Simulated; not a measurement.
Task: The mean radii <r> (bohr) of the occupied orbitals of an atom or ion are listed with their occupations. All-electron calculation, Dirac Kohn-Sham, PBE, spin-unpolarised, spherical densities, finite nucleus; Fermi nuclear charge, rms radius of each element as measured or else 0.836 A^(1/3) + 0.57 fm. Program: a radial shooting solver on a logarithmic mesh with Libxc functionals.

orbital     occ.      <r>
1s1/2          2  0.01366
2s1/2          2  0.05655
2p1/2          2  0.04577
2p3/2          4  0.05599
3s1/2          2   0.1472
3p1/2          2   0.1382
3p3/2          4   0.1566
3d3/2          4   0.1351
3d5/2          6   0.1405
4s1/2          2   0.3201
4p1/2          2   0.3183
4p3/2          4   0.3548
4d3/2          4   0.3516
4d5/2          6   0.3626
4f5/2          6   0.3520
4f7/2          8   0.3575
5s1/2          2   0.6682
5p1/2          2   0.6950
5p3/2          4   0.7740
5d3/2          4   0.8682
5d5/2          6   0.8963
6s1/2          2    1.469
6p1/2          2    1.632
6p3/2          4    1.846
5f5/2    1.28571    1.399
5f7/2    1.71429    1.433

Name the element and its charge. Open shells, if any, are shared by 2j + 1.

Result: Z = 92, uranium, charge +3: U3+ in [Rn] 5f3. The 1s radius gives Z: for a bare nucleus <r> = (2 gamma + 1)/(2Z) with gamma = sqrt(1 - (Z/c)^2), 0.01349 bohr for Z = 92, and screening makes it slightly larger (0.01366 here). The occupations add up to 89, and the charge is Z minus that.

Timing: the calculation behind this needed 0.33 s (wall time) on one thread (processor not recorded).
